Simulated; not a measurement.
**Nudged elastic band run: Ge$_{3}$H$_{8}$O**

The input (input.yaml):

```yaml
crystal:
  periodic: [false, false, false]
  atoms:
    - { symbol: Ge, position_ang: [0.021069, -0.10846, 0.424456] }
    - { symbol: H, position_ang: [-0.407413, -0.177402, 1.929793] }
    - { symbol: Ge, position_ang: [2.448205, 0.006456, 0.212089] }
    - { symbol: H, position_ang: [3.075884, -1.302285, 0.763404] }
    - { symbol: H, position_ang: [2.840811, 0.149183, -1.280235] }
    - { symbol: H, position_ang: [3.01602, 1.208511, 1.008224] }
    - { symbol: O, position_ang: [-0.536238, 1.470751, -0.286412] }
    - { symbol: H, position_ang: [-1.508759, 1.53897, -0.247269] }
    - { symbol: Ge, position_ang: [-0.984272, -1.997114, -0.798591] }
    - { symbol: H, position_ang: [-1.836739, -2.897934, 0.136644] }
    - { symbol: H, position_ang: [-1.903846, -1.452441, -1.9253] }
    - { symbol: H, position_ang: [0.109981, -2.881434, -1.456503] }
basis:
  gaussian: { orbitals: def2-SVP }
hamiltonian:
  xc: pbe
neb:
  order_check: false
  images: 9
  f_tol: 0.05
  max_iterations: 60
  final_atoms:
    - { symbol: Ge, position_ang: [-0.4952493, 0.66859285, -1.4707795] }
    - { symbol: H, position_ang: [1.53438968, 0.43718525, -0.8678836] }
    - { symbol: Ge, position_ang: [2.39394436, -0.1777967, 0.3176196] }
    - { symbol: H, position_ang: [3.1802727, -1.38492321, -0.2427433] }
    - { symbol: H, position_ang: [3.34323095, 0.9515646, 0.78453134] }
    - { symbol: H, position_ang: [1.44476953, -0.6068277, 1.45719204] }
    - { symbol: O, position_ang: [-1.11156646, 1.45981998, 0.05277582] }
    - { symbol: H, position_ang: [-1.43398444, 0.8164436, 0.71490701] }
    - { symbol: Ge, position_ang: [-1.01376443, -1.73435063, -0.7198398] }
    - { symbol: H, position_ang: [-1.51940413, -1.72771453, 0.76593525] }
    - { symbol: H, position_ang: [-2.15824883, -2.39165078, -1.55292796] }
    - { symbol: H, position_ang: [0.17031337, -2.75354173, -0.7584869] }
  initial_path:
    images:
      - { positions_ang: [[0.021069, -0.10846, 0.424456], [-0.407413, -0.177402, 1.929793], [2.448205, 0.006456, 0.212089], [3.075884, -1.302285, 0.763404], [2.840811, 0.149183, -1.280235], [3.01602, 1.208511, 1.008224], [-0.536238, 1.470751, -0.286412], [-1.508759, 1.53897, -0.247269], [-0.984272, -1.997114, -0.798591], [-1.836739, -2.897934, 0.136644], [-1.903846, -1.452441, -1.9253], [0.109981, -2.881434, -1.456503]] }
      - { positions_ang: [[0.01536164, -0.08813301, 0.34097201], [-0.19539717, -0.14433839, 1.86937784], [2.46261432, 0.01038631, 0.29274008], [3.06611907, -1.32695135, 0.69469894], [2.78646915, 0.27465131, -1.17217942], [3.09782194, 1.11775861, 1.13486458], [-0.60227828, 1.46259546, -0.34195529], [-1.5713704, 1.46851378, -0.35451955], [-1.00985309, -1.99264342, -0.79978622], [-1.82784393, -2.8605668, 0.18484757], [-1.96018493, -1.4764601, -1.90981788], [0.07324467, -2.8880114, -1.45894265]] }
      - { positions_ang: [[0.00965427, -0.06780602, 0.25748802], [0.01661865, -0.11127479, 1.80896269], [2.47702365, 0.01431662, 0.37339116], [3.05635415, -1.35161771, 0.62599387], [2.73212731, 0.40011963, -1.06412384], [3.17962388, 1.02700622, 1.26150516], [-0.66831856, 1.45443992, -0.39749858], [-1.63398179, 1.39805757, -0.4617701], [-1.03543418, -1.98817284, -0.80098144], [-1.81894885, -2.8231996, 0.23305113], [-2.01652386, -1.5004792, -1.89433577], [0.03650835, -2.8945888, -1.46138231]] }
      - { positions_ang: [[0.00394691, -0.04747903, 0.17400403], [0.22863448, -0.07821118, 1.74854753], [2.49143297, 0.01824693, 0.45404224], [3.04658922, -1.37628406, 0.55728881], [2.67778546, 0.52558794, -0.95606825], [3.26142582, 0.93625383, 1.38814574], [-0.73435885, 1.44628438, -0.45304187], [-1.69659319, 1.32760135, -0.56902065], [-1.06101527, -1.98370226, -0.80217667], [-1.81005378, -2.7858324, 0.2812547], [-2.0728628, -1.52449831, -1.87885365], [-0.00022798, -2.9011662, -1.46382196]] }
      - { positions_ang: [[-0.00176045, -0.02715204, 0.09052004], [0.4406503, -0.04514758, 1.68813237], [2.50584229, 0.02217725, 0.53469333], [3.03682429, -1.40095041, 0.48858375], [2.62344361, 0.65105626, -0.84801267], [3.34322777, 0.84550144, 1.51478632], [-0.80039913, 1.43812883, -0.50858516], [-1.75920458, 1.25714513, -0.6762712], [-1.08659636, -1.97923168, -0.80337189], [-1.80115871, -2.7484652, 0.32945827], [-2.12920173, -1.54851741, -1.86337154], [-0.03696431, -2.9077436, -1.46626162]] }
      - { positions_ang: [[-0.00746782, -0.00682505, 0.00703604], [0.65266613, -0.01208397, 1.62771721], [2.52025162, 0.02610756, 0.61534441], [3.02705936, -1.42561677, 0.41987869], [2.56910177, 0.77652457, -0.73995709], [3.42502971, 0.75474905, 1.6414269], [-0.86643941, 1.42997329, -0.56412845], [-1.82181598, 1.18668892, -0.78352175], [-1.11217745, -1.9747611, -0.80456711], [-1.79226364, -2.711098, 0.37766183], [-2.18554066, -1.57253651, -1.84788942], [-0.07370063, -2.91432099, -1.46870127]] }
      - { positions_ang: [[-0.10502411, 0.12825853, -0.28852706], [0.82901084, 0.07776987, 1.12859705], [2.49499017, -0.01467329, 0.55579945], [3.05770203, -1.41747806, 0.28735429], [2.7239276, 0.81153258, -0.4350594], [3.02897767, 0.4824337, 1.60457992], [-0.91546482, 1.43594263, -0.44074759], [-1.74424967, 1.11263985, -0.483836], [-1.09249484, -1.92667901, -0.78762165], [-1.73769173, -2.51442131, 0.45531652], [-2.18008229, -1.73635936, -1.78889713], [-0.02489783, -2.88216514, -1.3266584]] }
      - { positions_ang: [[-0.20258041, 0.26334211, -0.58409017], [1.00535555, 0.16762372, 0.62947689], [2.46972871, -0.05545415, 0.49625449], [3.0883447, -1.40933934, 0.15482989], [2.87875344, 0.84654059, -0.13016172], [2.63292564, 0.21011835, 1.56773295], [-0.96449023, 1.44191197, -0.31736674], [-1.66668336, 1.03859079, -0.18415024], [-1.07281224, -1.87859691, -0.77067619], [-1.68311983, -2.31774461, 0.5329712], [-2.17462393, -1.90018222, -1.72990484], [0.02390497, -2.85000929, -1.18461552]] }
      - { positions_ang: [[-0.30013671, 0.39842569, -0.87965328], [1.18170026, 0.25747756, 0.13035672], [2.44446726, -0.096235, 0.43670953], [3.11898737, -1.40120063, 0.0223055], [3.03357928, 0.88154859, 0.17473597], [2.2368736, -0.062197, 1.53088598], [-1.01351564, 1.44788131, -0.19398589], [-1.58911705, 0.96454172, 0.11553551], [-1.05312963, -1.83051482, -0.75373072], [-1.62854793, -2.12106792, 0.61062588], [-2.16916556, -2.06400507, -1.67091255], [0.07270777, -2.81785344, -1.04257265]] }
      - { positions_ang: [[-0.39769301, 0.53350927, -1.17521639], [1.35804497, 0.3473314, -0.36876344], [2.41920581, -0.13701585, 0.37716456], [3.14963003, -1.39306192, -0.1102189], [3.18840511, 0.9165566, 0.47963365], [1.84082157, -0.33451235, 1.49403901], [-1.06254105, 1.45385065, -0.07060504], [-1.51155075, 0.89049266, 0.41522126], [-1.03344703, -1.78243272, -0.73678526], [-1.57397603, -1.92439122, 0.68828057], [-2.1637072, -2.22782793, -1.61192025], [0.12151057, -2.78569758, -0.90052978]] }
      - { positions_ang: [[-0.4952493, 0.66859285, -1.4707795], [1.53438968, 0.43718525, -0.8678836], [2.39394436, -0.1777967, 0.3176196], [3.1802727, -1.38492321, -0.2427433], [3.34323095, 0.9515646, 0.78453134], [1.44476953, -0.6068277, 1.45719204], [-1.11156646, 1.45981998, 0.05277582], [-1.43398444, 0.8164436, 0.71490701], [-1.01376443, -1.73435063, -0.7198398], [-1.51940413, -1.72771453, 0.76593525], [-2.15824883, -2.39165078, -1.55292796], [0.17031337, -2.75354173, -0.7584869]] }
```

Run as:

```bash
$ dft run input.yaml --threads 4 --pin off --max-ram 5120MiB --backend cpu --events-out ev --progress --plain --runs-dir out
```

Output, in part (warnings, iteration lines, the closing report on the highest movable image, with atoms numbered from 0):

```
NEB end point (image 0): max|allowed force component| = 1.400e-2 eV/Å (the criterion of neb.relax_end_points is 1.000e-2)
NEB end point (image 10): max|allowed force component| = 2.521e-2 eV/Å (the criterion of neb.relax_end_points is 1.000e-2)
NEB iter   1: max|band force component| = 2.481e1 eV/Å  barrier→ = 13.6935 eV  barrier← = 12.7558 eV  Δτ_max = 0.2000 Å  (336 SCF iters)
NEB iter   2: max|band force component| = 7.830e0 eV/Å  barrier→ = 5.1025 eV  barrier← = 4.1648 eV  Δτ_max = 0.2000 Å  (282 SCF iters)
NEB iter   3: max|band force component| = 4.163e0 eV/Å  barrier→ = 2.5325 eV  barrier← = 1.5949 eV  Δτ_max = 0.2000 Å  (263 SCF iters)
NEB iter   4: max|band force component| = 2.046e0 eV/Å  barrier→ = 1.7425 eV  barrier← = 0.8049 eV  Δτ_max = 0.2000 Å  (267 SCF iters)
NEB iter   5: max|band force component| = 1.558e0 eV/Å  barrier→ = 1.6027 eV  barrier← = 0.6651 eV  Δτ_max = 0.1994 Å  (268 SCF iters)
NEB iter   6: max|band force component| = 9.959e-1 eV/Å  barrier→ = 1.5380 eV  barrier← = 0.6004 eV  Δτ_max = 0.2000 Å  (263 SCF iters)
NEB iter   7: max|band force component| = 1.321e0 eV/Å  barrier→ = 1.6015 eV  barrier← = 0.6639 eV  Δτ_max = 0.1020 Å  (258 SCF iters)
NEB iter   8: max|band force component| = 1.073e0 eV/Å  barrier→ = 1.5900 eV  barrier← = 0.6523 eV  Δτ_max = 0.1013 Å  (247 SCF iters)
NEB iter   9: max|band force component| = 3.687e-1 eV/Å  barrier→ = 1.5495 eV  barrier← = 0.6118 eV  CI = image 5  Δτ_max = 0.2000 Å  (242 SCF iters)
NEB iter  10: max|band force component| = 3.838e-1 eV/Å  barrier→ = 1.5008 eV  barrier← = 0.5632 eV  CI = image 5  Δτ_max = 0.1008 Å  (249 SCF iters)
NEB iter  11: max|band force component| = 3.869e-1 eV/Å  barrier→ = 1.4710 eV  barrier← = 0.5334 eV  CI = image 5  Δτ_max = 0.0504 Å  (238 SCF iters)
NEB iter  12: max|band force component| = 1.972e-1 eV/Å  barrier→ = 1.4678 eV  barrier← = 0.5301 eV  CI = image 5  Δτ_max = 0.0505 Å  (236 SCF iters)
NEB iter  13: max|band force component| = 2.739e-1 eV/Å  barrier→ = 1.4628 eV  barrier← = 0.5252 eV  CI = image 5  Δτ_max = 0.0256 Å  (234 SCF iters)
NEB iter  14: max|band force component| = 1.106e-1 eV/Å  barrier→ = 1.4605 eV  barrier← = 0.5229 eV  CI = image 5  Δτ_max = 0.0500 Å  (233 SCF iters)
NEB iter  15: max|band force component| = 6.382e-2 eV/Å  barrier→ = 1.4573 eV  barrier← = 0.5196 eV  CI = image 5  Δτ_max = 0.0501 Å  (236 SCF iters)
NEB iter  16: max|band force component| = 3.170e-1 eV/Å  barrier→ = 1.4564 eV  barrier← = 0.5187 eV  CI = image 5  Δτ_max = 0.0251 Å  (235 SCF iters)
NEB iter  17: max|band force component| = 8.368e-2 eV/Å  barrier→ = 1.4560 eV  barrier← = 0.5184 eV  CI = image 5  Δτ_max = 0.0502 Å  (233 SCF iters)
NEB iter  18: max|band force component| = 6.419e-2 eV/Å  barrier→ = 1.4557 eV  barrier← = 0.5181 eV  CI = image 5  Δτ_max = 0.0501 Å  (232 SCF iters)
NEB iter  19: max|band force component| = 2.989e-1 eV/Å  barrier→ = 1.4556 eV  barrier← = 0.5180 eV  CI = image 5  Δτ_max = 0.0250 Å  (235 SCF iters)
NEB iter  20: max|band force component| = 7.599e-2 eV/Å  barrier→ = 1.4555 eV  barrier← = 0.5179 eV  CI = image 5  Δτ_max = 0.0500 Å  (233 SCF iters)
NEB iter  21: max|band force component| = 2.202e-1 eV/Å  barrier→ = 1.4554 eV  barrier← = 0.5178 eV  CI = image 5  Δτ_max = 0.0250 Å  (229 SCF iters)
NEB iter  22: max|band force component| = 1.295e-1 eV/Å  barrier→ = 1.4554 eV  barrier← = 0.5177 eV  CI = image 5  Δτ_max = 0.0250 Å  (228 SCF iters)
NEB iter  23: max|band force component| = 3.728e-2 eV/Å  barrier→ = 1.4553 eV  barrier← = 0.5177 eV  CI = image 5  Δτ_max = 0.0000 Å  (482 SCF iters)
Total energy: -171679.90462217 eV, -6309.1201260460 hartree
Atom 0 at     0.197428     0.161084    -0.953019 Å, force    -0.004430    -0.004408     0.000977 eV/Å
Atom 1 at     0.591633    -0.670374     0.564611 Å, force    -0.000488    -0.001001     0.000039 eV/Å
Atom 2 at     2.396918     0.130420     0.297336 Å, force     0.002029     0.003361    -0.000221 eV/Å
Atom 3 at     3.045585    -1.236393    -0.038983 Å, force     0.000172    -0.001765    -0.000228 eV/Å
Atom 4 at     3.217716     1.277806    -0.370739 Å, force    -0.000250    -0.000492     0.000262 eV/Å
Atom 5 at     2.398805     0.401641     1.826636 Å, force     0.000405     0.000450     0.001766 eV/Å
Atom 6 at    -0.796458     1.534671    -0.266742 Å, force    -0.001909     0.001967     0.001178 eV/Å
Atom 7 at    -1.544557     1.211853     0.270588 Å, force     0.003513     0.000353    -0.002843 eV/Å
Atom 8 at    -1.081561    -1.969707    -0.724928 Å, force     0.001055     0.000332    -0.001876 eV/Å
Atom 9 at    -2.015826    -1.984195     0.518359 Å, force     0.000117    -0.001068     0.000542 eV/Å
Atom 10 at    -1.978459    -2.133501    -1.987207 Å, force     0.000408     0.000293     0.001429 eV/Å
Atom 11 at    -0.096523    -3.166506    -0.655610 Å, force    -0.000622     0.001979    -0.001024 eV/Å
Dipole moment:    -0.011792    -0.221205     0.128323 e Å
```

The run converged. A vibrational analysis at the climbing image gives one clearly imaginary mode, 211i cm⁻¹: a first-order saddle point. The orbitals stay closed-shell, which can raise the energy where a bond breaks towards radicals; this wasn't checked here.

Final band (atoms are numbered from 1 in the order of the input):

| image | path coordinate (Å) | energy (kJ/mol) | Ge1–H2 (Å) | Ge1–Ge3 (Å) | H2–Ge3 (Å) |
| --- | --- | --- | --- | --- | --- |
| 0 | 0.00 | 0.0 | 1.57 | 2.44 | 3.34 |
| 1 | 1.03 | 0.7 | 1.57 | 2.44 | 3.33 |
| 2 | 2.06 | 1.0 | 1.57 | 2.45 | 3.31 |
| 3 | 3.09 | 17.5 | 1.57 | 2.44 | 3.08 |
| 4 | 4.12 | 71.6 | 1.58 | 2.42 | 2.65 |
| 5 | 5.15 | 140.4 | 1.77 | 2.53 | 1.99 |
| 6 | 6.13 | 103.8 | 2.12 | 3.18 | 1.59 |
| 7 | 7.11 | 96.3 | 2.28 | 3.63 | 1.57 |
| 8 | 8.09 | 94.4 | 2.20 | 3.77 | 1.57 |
| 9 | 9.07 | 91.9 | 2.15 | 3.64 | 1.58 |
| 10 | 10.05 | 90.5 | 2.13 | 3.50 | 1.59 |

Run time: 6.6 min on 4 threads of Arm Neoverse V1, with other jobs on the host, peak memory 0.27 GiB.
